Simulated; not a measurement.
Species: S II. Configuration: [Ne] 3s2 3p3. Method: scalar-relativistic Kohn-Sham, exchange-only r2SCAN, spin-unpolarised, spherical densities, finite nucleus; meta-GGA in the generalised Kohn-Sham scheme; Fermi nuclear charge, rms radius 3.2611 fm; computed with a radial shooting solver on a logarithmic mesh with Libxc functionals.

Radial electron density D(r) = 4 pi r^2 rho(r):

| r (bohr) | D(r) (e/bohr) |
|---|---|
| 0.003976 | 0.4871 |
| 0.004483 | 0.6083 |
| 0.005095 | 0.7692 |
| 0.005745 | 0.9561 |
| 0.006477 | 1.185 |
| 0.007303 | 1.465 |
| 0.008234 | 1.805 |
| 0.009284 | 2.215 |
| 0.01055 | 2.743 |
| 0.0119 | 3.335 |
| 0.01341 | 4.033 |
| 0.01512 | 4.847 |
| 0.01705 | 5.785 |
| 0.01923 | 6.850 |
| 0.02185 | 8.126 |
| 0.02464 | 9.439 |
| 0.02778 | 10.84 |
| 0.03132 | 12.30 |
| 0.03531 | 13.76 |
| 0.03982 | 15.16 |
| 0.04489 | 16.41 |
| 0.05102 | 17.48 |
| 0.05753 | 18.14 |
| 0.06486 | 18.40 |
| 0.07313 | 18.21 |
| 0.08245 | 17.58 |
| 0.09297 | 16.57 |
| 0.1057 | 15.24 |
| 0.1191 | 13.94 |
| 0.1343 | 12.84 |
| 0.1514 | 12.16 |
| 0.1708 | 12.06 |
| 0.1925 | 12.61 |
| 0.2188 | 13.79 |
| 0.2467 | 15.22 |
| 0.2782 | 16.59 |
| 0.3136 | 17.51 |
| 0.3536 | 17.65 |
| 0.3987 | 16.85 |
| 0.4532 | 14.97 |
| 0.5109 | 12.50 |
| 0.5761 | 9.736 |
| 0.6495 | 7.114 |
| 0.7323 | 5.002 |
| 0.8257 | 3.613 |
| 0.931 | 2.954 |
| 1.058 | 2.857 |
| 1.193 | 3.047 |
| 1.345 | 3.242 |
| 1.517 | 3.252 |
| 1.71 | 3.009 |
| 1.928 | 2.545 |
| 2.191 | 1.920 |
| 2.471 | 1.333 |
| 2.786 | 0.8365 |
| 3.141 | 0.4715 |
| 3.541 | 0.2373 |
| 3.993 | 0.1059 |
| 4.538 | 0.03880 |
| 5.117 | 0.01308 |
| 5.769 | 0.003764 |
| 6.505 | 0.0009080 |

D(r) has 3 maxima, at r = 0.0654, 0.340, 1.43 bohr, and minima at 0.164, 1.02 bohr, inside which lie 2.19, 10.36 electrons.

The run behind this took 0.07 s of wall time on one thread (processor not recorded).
